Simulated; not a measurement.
All-electron atom: Md71+ in [Ar] 3d10 4s2 (the NIST ground configuration).

All-electron calculation, Dirac Kohn-Sham, PBE, spin-unpolarised, spherical densities, point nucleus. Program: a radial shooting solver on a logarithmic mesh with Libxc functionals.

Energy parts (hartree):
total: -31088.9170
kinetic: 41882.5760
electron-nucleus: -77044.8292
Hartree: 4452.8487
exchange-correlation: -379.5124

Orbitals (lengths in bohr, moments of r in powers of bohr; r(max) is where P^2 peaks):
| orbital | occ. | eigenvalue (hartree) | r(max) | <r> | <1/r> | small-component weight |
|---|---|---|---|---|---|---|
| 1s1/2 | 2 | -5554.912 | 0.006739 | 0.01177 | 148.2 | 1.60e-01 |
| 2s1/2 | 2 | -1217.914 | 0.04167 | 0.04842 | 38.37 | 3.86e-02 |
| 2p1/2 | 2 | -1183.916 | 0.02885 | 0.03865 | 38.14 | 3.87e-02 |
| 2p3/2 | 4 | -955.9213 | 0.03901 | 0.05013 | 25.49 | 3.13e-02 |
| 3s1/2 | 2 | -437.5678 | 0.1174 | 0.1248 | 14.03 | 1.39e-02 |
| 3p1/2 | 2 | -422.8579 | 0.1079 | 0.1164 | 13.88 | 1.38e-02 |
| 3p3/2 | 4 | -366.6088 | 0.1272 | 0.1355 | 10.51 | 1.17e-02 |
| 3d3/2 | 4 | -345.5825 | 0.09666 | 0.1159 | 10.37 | 1.15e-02 |
| 3d5/2 | 6 | -334.6525 | 0.1016 | 0.1213 | 9.773 | 1.11e-02 |
| 4s1/2 | 2 | -217.7780 | 0.2461 | 0.2466 | 6.768 | 6.51e-03 |

The highest occupied level is 4s1/2 at -5926.0 eV. For comparison, the ionisation energy in NIST's Atomic Spectra Database is 5930 eV (theoretical). In exact Kohn-Sham theory the highest level is minus the ionisation energy, but local and semilocal functionals leave it too shallow, through self-interaction and a potential that decays too fast; potentials with the right tail come closer.

The calculation behind this took 0.08 s of wall time on one thread (processor not recorded).
